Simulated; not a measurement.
`N=C([SiH3])[TeH]` + `N[SiH2][AlH][S][SiH3]` → `N[SiH2][AlH][TeH]` + `N=C([SiH3])S[SiH3]`  (redistribution)

Computed with an electronic-structure code on PBE0-D4/def2-TZVP structures; ΔE is electronic, products minus reactants. CCSD(T)/CBS is the MP2 limit (def2-TZVPP, def2-QZVPP) plus CCSD(T) − MP2 in def2-TZVPP, frozen cores. DFT in def2-TZVPP. B3LYP here is the variant with VWN-RPA as its local correlation; programs differ in this. Elements past krypton have def2 core potentials. For Te outer-core shells are correlated without core-valence functions, which leaves a few kJ/mol of doubt a bond. Each species was taken in one conformer, which may not be the lowest. Close contacts that the SMILES don't draw, and that count in the energies: H···Al 2.00 Å in `N[SiH2][AlH][S][SiH3]`.

`N=C([SiH3])[TeH]`:

Z-matrix (Å, degrees):
```
Si
C 1 1.892
H 1 1.484 2 109.6
H 1 1.488 2 107.2 3 -120.0
H 1 1.484 2 109.6 3 120.1
Te 2 2.131 1 117.0 3 -60.0
N 2 1.264 1 126.8 3 120.0
H 6 1.660 2 92.6 1 0.0
H 7 1.022 2 111.8 1 -0.0
```

`N[SiH2][AlH][S][SiH3]`:

Z-matrix (Å, degrees):
```
Si
S 1 2.091
Al 1 2.688 2 54.9
H 1 1.481 2 115.6 3 111.7
H 1 1.479 2 116.5 3 -114.4
H 1 1.551 2 102.3 3 -0.8
Si 3 2.444 1 105.5 2 -103.9
H 3 1.584 1 111.4 2 107.7
N 7 1.732 3 102.9 1 27.6
H 7 1.501 3 112.8 1 152.5
H 7 1.492 3 113.3 1 -88.3
H 9 1.008 7 120.5 3 -175.4
H 9 1.009 7 117.7 3 43.6
```

`N[SiH2][AlH][TeH]`:

Cartesian coordinates in Å:
```
N 2.070 0.901 0.569
Si 0.344 0.858 0.751
Al -0.903 -0.544 -0.854
Te -2.740 -2.029 0.064
H 2.457 1.333 -0.256
H 2.598 0.076 0.806
H -0.143 2.265 0.643
H 0.067 0.384 2.138
H -0.635 -0.629 -2.419
H -3.115 -2.615 -1.442
```

`N=C([SiH3])S[SiH3]`:

```xyz
12

N    -0.538    2.382   -0.726
C    -0.350    1.203   -0.308
Si   -0.280   -0.174   -1.607
S    -0.264    0.854    1.449
Si    0.568   -1.111    1.665
H    -0.589    3.075    0.025
H    -1.485   -1.029   -1.466
H     0.923   -1.012   -1.362
H    -0.217    0.450   -2.947
H     0.496   -1.337    3.128
H     1.976   -1.174    1.203
H    -0.241   -2.127    0.947
```

```json
{"level": "PBE-D4", "ΔE (kJ/mol)": "13.6", "difference from CCSD(T)/CBS": "-1.8"}
{"level": "r2SCAN-D4", "ΔE (kJ/mol)": "15.5", "difference from CCSD(T)/CBS": "0.1"}
{"level": "PBE0-D4", "ΔE (kJ/mol)": "13.8", "difference from CCSD(T)/CBS": "-1.6"}
{"level": "B3LYP-D4", "ΔE (kJ/mol)": "10.1", "difference from CCSD(T)/CBS": "-5.3"}
{"level": "ωB97X-V", "ΔE (kJ/mol)": "14.0", "difference from CCSD(T)/CBS": "-1.4"}
{"level": "PBE", "ΔE (kJ/mol)": "8.5", "difference from CCSD(T)/CBS": "-6.9"}
{"level": "PBE0", "ΔE (kJ/mol)": "9.4", "difference from CCSD(T)/CBS": "-6.0"}
{"level": "B3LYP", "ΔE (kJ/mol)": "1.8", "difference from CCSD(T)/CBS": "-13.6"}
{"level": "HF/def2-TZVPP", "ΔE (kJ/mol)": "-10.3", "difference from CCSD(T)/CBS": "-25.7"}
{"level": "SCS-MP2/def2-TZVPP", "ΔE (kJ/mol)": "14.0", "difference from CCSD(T)/CBS": "-1.4"}
{"level": "CCSD/def2-TZVPP", "ΔE (kJ/mol)": "11.7", "difference from CCSD(T)/CBS": "-3.7"}
{"level": "CCSD(T)/def2-TZVPP", "ΔE (kJ/mol)": "14.2", "difference from CCSD(T)/CBS": "-1.2"}
{"level": "MP2/def2-QZVPP", "ΔE (kJ/mol)": "19.1", "difference from CCSD(T)/CBS": "3.7"}
{"level": "SCS-MP2/def2-QZVPP", "ΔE (kJ/mol)": "14.6", "difference from CCSD(T)/CBS": "-0.8"}
{"level": "HF/CBS(def2)", "ΔE (kJ/mol)": "-9.2", "difference from CCSD(T)/CBS": "-24.6"}
{"level": "CCSD/CBS(def2)", "ΔE (kJ/mol)": "12.9", "difference from CCSD(T)/CBS": "-2.5"}
{"level": "CCSD(T)/CBS", "ΔE (kJ/mol)": "15.4", "difference from CCSD(T)/CBS": "0"}
```

Largest T1 diagnostic among the species: 0.014.

In def2-TZVPP, CCSD(T) changes the Hartree–Fock value by +24.5 kJ/mol (the triples alone add +2.5 kJ/mol) and MP2 changes it by +28.4 kJ/mol. The D4 term adds +8.3 kJ/mol with B3LYP and +4.4 kJ/mol with PBE0; it sums over pairs of atoms, weighted by their polarisabilities, and B3LYP, whose exchange is more repulsive, gets the larger term.

CCSD(T)/CBS has its own doubt, a few kJ/mol and more with outer-core shells, so smaller differences from it don't rank the levels.

Wall times of runs on species here (9 to 13 atoms): PBE-D4/def2-TZVPP single point (4 runs), 2.1 to 3.3 s each; PBE0-D4/def2-TZVPP single point (4 runs), 2.6 to 4.7 s each; B3LYP-D4/def2-TZVPP single point (4 runs), 4 to 7.5 s each; wB97X-V/def2-TZVPP single point (4 runs), 6.5 to 12 s each; PBE0-D4/def2-TZVP relaxation (4 runs), 36 s to 1.8 min each; CCSD(T)/def2-TZVPP single point (4 runs), 2.1 to 4.1 min each. They ran on 4 threads of various Arm Neoverse and Intel Xeon processors. The hosts were shared, so the times are rough. The program was a development build.
